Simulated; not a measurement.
Results of a calculation; reference values are marked as such.
Polarisability of the indium ion In6+, [Kr] 4d7, at imaginary frequency. Level of theory: non-relativistic Kohn-Sham, LDA (Slater exchange, Perdew-Wang correlation), spin-polarised, spherical densities, point nucleus; open shells are filled with parallel spins first (spin-orbit coupling, left out, can overturn this in heavy ions); relativity is left out, which matters for an element this heavy (a radial shooting solver on a logarithmic mesh with Libxc functionals). Response by self-consistent Sternheimer equations with the Hartree and adiabatic LDA kernel.

| w (hartree) | alpha1(iw) (bohr^3) |
|---|---|
| 0.00266 | 1.544 |
| 0.0143 | 1.544 |
| 0.0360 | 1.544 |
| 0.0697 | 1.543 |
| 0.118 | 1.541 |
| 0.186 | 1.535 |
| 0.280 | 1.524 |
| 0.413 | 1.501 |
| 0.605 | 1.455 |
| 0.892 | 1.366 |
| 1.35 | 1.200 |
| 2.12 | 0.9235 |
| 3.59 | 0.5570 |
| 6.94 | 0.2297 |
| 17.5 | 0.05710 |

Static values: alpha1 = 1.544 bohr^3 (0.2288 angstrom^3; uncoupled 2.286). C6 = 4.776, triple-dipole C9 = 5.352 atomic units. One-pole (London) frequency 4 C6 / (3 alpha1^2) = 2.670 hartree, against 3.767 for minus the highest occupied eigenvalue. The dipole shielding factor is 0.878, as the force sum rule N/Z = 0.878 demands.

The calculation behind this took 0.88 s (wall time) on one thread (processor not recorded).
